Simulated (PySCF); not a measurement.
## ¹⁷O chemical shifts

- coordinates at the GFN2-xTB level
- σ from GIAO-PBE0/pcSseg-1
- program: PySCF 2.14
- equivalent nuclei averaged, one conformer, gas phase, no relativistic terms

Shieldings were converted by a linear fit to measured shifts: ¹⁷O (scatter 11.6 ppm rms vs liquid water, solution or neat liquid). A few per cent of atoms miss by over 2 rms, more outside the fitted compound classes.

Question: Give the ¹⁷O shifts of `O=Cc1ccoc1`, `CCS(=O)(=O)O`.

Answer: 
```tsv
compound	environment	δ (ppm)
[O:1]=[CH:2][c:3]1[cH:4][cH:5][o:6][cH:7]1	O1: aldehyde oxygen	556.9
[O:1]=[CH:2][c:3]1[cH:4][cH:5][o:6][cH:7]1	O6: aromatic ring oxygen	241.2
[CH3:1][CH2:2][S:3](=[O:4])(=[O:5])[OH:6]	O4/5: S=O oxygen (×2)	173.1
[CH3:1][CH2:2][S:3](=[O:4])(=[O:5])[OH:6]	O6: oxygen bonded to S, H	143.7
```

Question: Order these by ¹⁷O shift, lowest first.
A. CC(C)C(N)=O
B. CSc1ccoc1
C. Oc1cccc(F)c1

Answer: C (81.3 ppm, phenol-type oxygen), B (232.5 ppm, aromatic ring oxygen), A (327.4 ppm, amide-type carbonyl oxygen).

In solution the two oxygens of a carboxylic acid give one averaged line by proton exchange, and hydrogen bonding shields acid and N–H amide carbonyl oxygens by tens of ppm; neither is in these numbers.

Timing: 5 timed runs behind this (PBE0/pcSseg-1 NMR shielding; inputs of 11 to 15 atoms) needed 10 to 20 s of wall time each (median 15 s), on one thread of Intel Xeon at 2.3 GHz (where recorded). Some hosts were shared with other jobs.
